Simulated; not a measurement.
The numbers below are computed, except where a source is named.
Cs43+, 12 electrons, occupied as [Ne] 3s2 (the NIST ground configuration). Level of theory: Dirac Kohn-Sham, PBEsol, spin-unpolarised, spherical densities, finite nucleus; Fermi nuclear charge, rms radius 4.8041 fm (a radial shooting solver on a logarithmic mesh with Libxc functionals).

Normalised radial functions P(r) = r R(r) (large component), r in bohr:

r           3s1/2
0.001952   0.3064
0.002422   0.3630
0.003006   0.4269
0.003731   0.4974
0.00463    0.5728
0.005747   0.6498
0.00719    0.7252
0.008923   0.7846
0.01107    0.8186
0.01374    0.8106
0.01706    0.7413
0.02117    0.5901
0.02628    0.3413
0.03261   -0.0077
0.04047   -0.4340
0.05063   -0.8911
0.06284   -1.2350
0.07799   -1.3399
0.0968    -1.0729
0.1201    -0.3860
0.1491     0.6028
0.1851     1.5872
0.2297     2.1802
0.285      2.1395
0.3566     1.5366
0.4426     0.8132
0.5493     0.3009
0.6817     0.0726
0.8461     0.0104

3s1/2: eigenvalue -3363.7 eV, 2 radial nodes at r = 0.0325, 0.131 bohr, <r> = 0.265 bohr, 90 % of the charge inside 0.384 bohr.

Time and hardware: the run behind this took 0.06 s on one thread of Intel Xeon Platinum 8259CL. The host was shared with other jobs, which can slow a run.
